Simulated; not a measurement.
Reactions of C2H5BO, SMILES `BC1CO1`.

Isolated molecules relaxed with PBE0-D4/def2-TZVP; ΔE leaves out vibrations. CCSD(T)/CBS is the MP2 limit (def2-TZVPP, def2-QZVPP) plus CCSD(T) − MP2 in def2-TZVPP, frozen cores. This one scheme is used for every species. For Ga outer-core shells are correlated without core-valence functions, which leaves a few kJ/mol of doubt a bond. Scalar relativity is left out up to krypton. Each species was taken in one conformer, which may not be the lowest.

Order these by ΔE at CCSD(T)/CBS, lowest first. (Estimate.)
A. `BC1CO1` + `F[SiH2]N[SiH3]` → `BN([SiH3])[SiH2]F` + `C1CO1`
B. `BC1CO1` + HCl → `ClC1CO1` + BH₃
C. `BC1CO1` + `[GaH3]` → `[BH2][GaH2]` + `C1CO1`
D. `BC1CO1` + `BNC` → `BN(B)C` + `C1CO1`
E. `BC1CO1` + `OCF` → `BOCF` + `C1CO1`

E (-122.0 kJ/mol), A (-106.3 kJ/mol), D (-85.0 kJ/mol), C (+22.0 kJ/mol), B (+71.0 kJ/mol).

Largest T1 diagnostic: 0.014, for `[BH2][GaH2]`.

Wall times of runs on species here: PBE0-D4/def2-TZVP vibrational analysis (12 runs), 1.5 s to 1.9 min each. They ran on 2 to 4 threads of various AMD EPYC and Arm Neoverse processors (where recorded), plus one NVIDIA H100 GPU for one of the runs. Some shared hosts and GPUs; development build.
